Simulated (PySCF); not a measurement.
Orbital energies, ionisation energy and electron affinity

Compound: RuCp(CO)2Br, C7H5BrO2Ru (singlet state).
Structure used (PBE0-D3(BJ)/def2-SVP), in Å, numbered top down from 1:
```xyz
16
C7H5BrO2Ru angstrom
Ru    -0.1286   -0.0742   -0.7051
C     -1.0746    0.1061    1.3269
C     -0.1005    1.1439    1.1336
C      1.1731    0.5284    0.9707
C      0.9956   -0.8939    1.0622
C     -0.3873   -1.1364    1.2782
H     -2.1422    0.2415    1.4874
H     -0.2940    2.2155    1.1400
H      2.1190    1.0493    0.8298
H      1.7745   -1.6500    0.9859
H     -0.8553   -2.1187    1.3239
C      1.1801   -0.0930   -2.0330
O      2.0109   -0.1025   -2.8185
C     -1.2058    1.0420   -1.7414
O     -1.8769    1.7397   -2.3495
Br    -1.2225   -2.0315   -1.8248
```

Level: PBE0/def2-SVPD (PySCF). Frontier orbitals with their largest atomic shares (Löwdin; up to four atoms above 4 %):

| orbital | ε (eV) | main atoms |
| --- | --- | --- |
| HOMO−3 | -8.39 | Br16 32 %, Ru1 30 %, C2 8 %, C5 8 % |
| HOMO−2 | -7.72 | Ru1 30 %, Br16 18 %, C3 8 %, C4 8 % |
| HOMO−1 | -6.79 | Br16 72 %, Ru1 20 % |
| HOMO | -6.51 | ? |
| LUMO | -1.81 | Ru1 43 %, Br16 24 %, C6 12 % |
| LUMO+1 | -1.16 | Ru1 27 %, C14 15 %, C12 15 %, O15 9 % |
| LUMO+2 | -0.57 | Ru1 22 %, C12 17 %, C14 17 %, O13 13 % |

Question: What vertical ionisation energy does ΔSCF give, and how far is −ε(HOMO) from it?

Answer: ΔSCF: 8.17 eV (788 kJ/mol; threshold wavelength 152 nm); ⟨S²⟩ of the doublet left behind is 0.758, against 0.75 for a pure doublet. −ε(HOMO) is 6.51 eV, 1.66 eV below it. In exact Kohn–Sham theory the two would be equal; PBE0 (global hybrid, 25 % exact exchange) falls short of its own ΔSCF value by 20 %. Holes in the HOMO−1 and HOMO−2 were tried too where these lie within 1.2 eV of the HOMO; the lowest converged state counts.

Question: On which atoms does the HOMO lie?

Answer: Br16 (bromine bonded to Ru) 61 %, Ru1 (ruthenium bonded to Br and 7 C) 23 %, so more than half of it is on one atom. The HOMO−1 lies 0.28 eV lower.

Question: And the vertical electron affinity, the fundamental gap, Mulliken's electronegativity and the hardness (with the factor ½)?

Answer: EA = 0.47 eV by ΔSCF (−ε(LUMO) = 1.81 eV). IE − EA = 7.70 eV against an orbital gap of 4.70 eV; (IE + EA)/2 = 4.32 eV; (IE − EA)/2 = 3.85 eV. Parr's electrophilicity index (IE + EA)²/[8(IE − EA)] is 1.21 eV.

Question: How many of the 10 lowest singlet excitations (vertical TDDFT, same level) lie below the ionisation energy?

Answer: All 10; they run from 3.05 to 4.99 eV.

Question: The lowest singlet excitation (vertical TDDFT, same level) lies at 3.05 eV. How far is it below IE − EA?

Answer: IE − EA = 7.70 eV, so by 4.65 eV.

Geometry: PBE0-D3(BJ)/def2-SVP; no solvent, vibrations or thermal averaging. Atoms past krypton carry effective core potentials; spin–orbit coupling is left out. The calculation is non-relativistic apart from the core potentials, for bromine too.

Run time: the TDDFT PBE0/def2-SVPD run behind this (16 atoms in its input) took 13 min on one thread of AMD EPYC, with a peak memory of 1.7 GiB. The host was shared, so the time is rough.
